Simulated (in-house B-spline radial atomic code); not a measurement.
Whole-atom quantities along the 29-electron series, configuration [Ar] 3d10 4s1. Breit and QED terms are first order and not part of the total energy; the density at the nucleus is averaged over the nuclear charge. Computed with a radial B-spline atomic code at the basis-set limit: Dirac-Hartree-Fock, average of the configuration, finite nuclei.

For ions that NIST doesn't list, the configuration is carried over from the isoelectronic series.

```json
{"ion": "Sg77+", "Z": "106", "E/Z² (Eh)": "-3.0924", "Σ<r²> (bohr²)": "0.35737", "n(0)/Z³ (bohr⁻³)": "14.431", "Lamb diamagnetic shielding (ppm)": "14652", "repulsion over attraction": "0.048454", "Breit energy (eV)": "1542.52", "vacuum polarisation (eV)": "-527.2", "Dirac less non-relativistic energy (Eh)": "-4635.67"}
{"ion": "Bh78+", "Z": "107", "E/Z² (Eh)": "-3.1076", "Σ<r²> (bohr²)": "0.34816", "n(0)/Z³ (bohr⁻³)": "15.29", "Lamb diamagnetic shielding (ppm)": "14938.7", "repulsion over attraction": "0.047742", "Breit energy (eV)": "1598.11", "vacuum polarisation (eV)": "-562.71", "Dirac less non-relativistic energy (Eh)": "-4862.19"}
{"ion": "Hs79+", "Z": "108", "E/Z² (Eh)": "-3.1231", "Σ<r²> (bohr²)": "0.33923", "n(0)/Z³ (bohr⁻³)": "16.242", "Lamb diamagnetic shielding (ppm)": "15234.4", "repulsion over attraction": "0.047033", "Breit energy (eV)": "1655.58", "vacuum polarisation (eV)": "-600.97", "Dirac less non-relativistic energy (Eh)": "-5099.25"}
{"ion": "Mt80+", "Z": "109", "E/Z² (Eh)": "-3.1389", "Σ<r²> (bohr²)": "0.3306", "n(0)/Z³ (bohr⁻³)": "17.119", "Lamb diamagnetic shielding (ppm)": "15537.2", "repulsion over attraction": "0.046334", "Breit energy (eV)": "1714.83", "vacuum polarisation (eV)": "-641.23", "Dirac less non-relativistic energy (Eh)": "-5345.77"}
{"ion": "Ds81+", "Z": "110", "E/Z² (Eh)": "-3.155", "Σ<r²> (bohr²)": "0.32222", "n(0)/Z³ (bohr⁻³)": "18.105", "Lamb diamagnetic shielding (ppm)": "15850.2", "repulsion over attraction": "0.045636", "Breit energy (eV)": "1776.14", "vacuum polarisation (eV)": "-684.67", "Dirac less non-relativistic energy (Eh)": "-5603.88"}
{"ion": "Rg82+", "Z": "111", "E/Z² (Eh)": "-3.1716", "Σ<r²> (bohr²)": "0.3141", "n(0)/Z³ (bohr⁻³)": "19.251", "Lamb diamagnetic shielding (ppm)": "16174.7", "repulsion over attraction": "0.044939", "Breit energy (eV)": "1839.66", "vacuum polarisation (eV)": "-731.87", "Dirac less non-relativistic energy (Eh)": "-5874.58"}
{"ion": "Cn83+", "Z": "112", "E/Z² (Eh)": "-3.1885", "Σ<r²> (bohr²)": "0.30622", "n(0)/Z³ (bohr⁻³)": "20.425", "Lamb diamagnetic shielding (ppm)": "16509.3", "repulsion over attraction": "0.044247", "Breit energy (eV)": "1905.33", "vacuum polarisation (eV)": "-782.26", "Dirac less non-relativistic energy (Eh)": "-6157.15"}
{"ion": "Fl85+", "Z": "114", "E/Z² (Eh)": "?", "Σ<r²> (bohr²)": "?", "n(0)/Z³ (bohr⁻³)": "?", "Lamb diamagnetic shielding (ppm)": "?", "repulsion over attraction": "?", "Breit energy (eV)": "?", "vacuum polarisation (eV)": "?", "Dirac less non-relativistic energy (Eh)": "?"}
{"ion": "Mc86+", "Z": "115", "E/Z² (Eh)": "-3.2417", "Σ<r²> (bohr²)": "0.28396", "n(0)/Z³ (bohr⁻³)": "24.592", "Lamb diamagnetic shielding (ppm)": "17586.5", "repulsion over attraction": "0.042182", "Breit energy (eV)": "2116.82", "vacuum polarisation (eV)": "-958.19", "Dirac less non-relativistic energy (Eh)": "-7086.35"}
{"ion": "Lv87+", "Z": "116", "E/Z² (Eh)": "?", "Σ<r²> (bohr²)": "?", "n(0)/Z³ (bohr⁻³)": "?", "Lamb diamagnetic shielding (ppm)": "?", "repulsion over attraction": "?", "Breit energy (eV)": "?", "vacuum polarisation (eV)": "?", "Dirac less non-relativistic energy (Eh)": "?"}
{"ion": "Ts88+", "Z": "117", "E/Z² (Eh)": "?", "Σ<r²> (bohr²)": "?", "n(0)/Z³ (bohr⁻³)": "?", "Lamb diamagnetic shielding (ppm)": "?", "repulsion over attraction": "?", "Breit energy (eV)": "?", "vacuum polarisation (eV)": "?", "Dirac less non-relativistic energy (Eh)": "?"}
{"ion": "Og89+", "Z": "118", "E/Z² (Eh)": "-3.2992", "Σ<r²> (bohr²)": "0.26358", "n(0)/Z³ (bohr⁻³)": "29.797", "Lamb diamagnetic shielding (ppm)": "18789.9", "repulsion over attraction": "0.040134", "Breit energy (eV)": "2352.66", "vacuum polarisation (eV)": "-1178.55", "Dirac less non-relativistic energy (Eh)": "-8151.98"}
```

(1) Fill in the row of Fl85+.

(2) Fill in the row of Lv87+.

(3) Fill in the row of Ts88+.

(4) With what power of Z does the column «Dirac less non-relativistic energy (Eh)» change over this range?

Answers

(1) E/Z² (Eh): -3.2235; Σ<r²> (bohr²): 0.29117; n(0)/Z³ (bohr⁻³): 23.061; Lamb diamagnetic shielding (ppm): 17213.9; repulsion over attraction: 0.04287; Breit energy (eV): 2043.75; vacuum polarisation (eV): -894.88; Dirac less non-relativistic energy (Eh): -6762.07.

(2) E/Z² (Eh): -3.2603; Σ<r²> (bohr²): 0.27697; n(0)/Z³ (bohr⁻³): 26.162; Lamb diamagnetic shielding (ppm): 17971.8; repulsion over attraction: 0.041499; Breit energy (eV): 2192.48; vacuum polarisation (eV): -1025.87; Dirac less non-relativistic energy (Eh): -7424.97.

(3) E/Z² (Eh): -3.2795; Σ<r²> (bohr²): 0.27018; n(0)/Z³ (bohr⁻³): 27.91; Lamb diamagnetic shielding (ppm): 18372.9; repulsion over attraction: 0.040816; Breit energy (eV): 2271.07; vacuum polarisation (eV): -1099.29; Dirac less non-relativistic energy (Eh): -7780.07.

(4) A fit of the logarithm of its size against log Z from Z = 106 to 118 has slope 5.26. An unscreened hydrogenic electron would give 4 at low Z; screening makes the apparent power larger near the neutral end, and relativity raises it again at high Z.

Run times: 24 timed runs behind this took 0.03 to 0.59 s of wall time each (median 0.27 s), on one thread (processor not recorded).
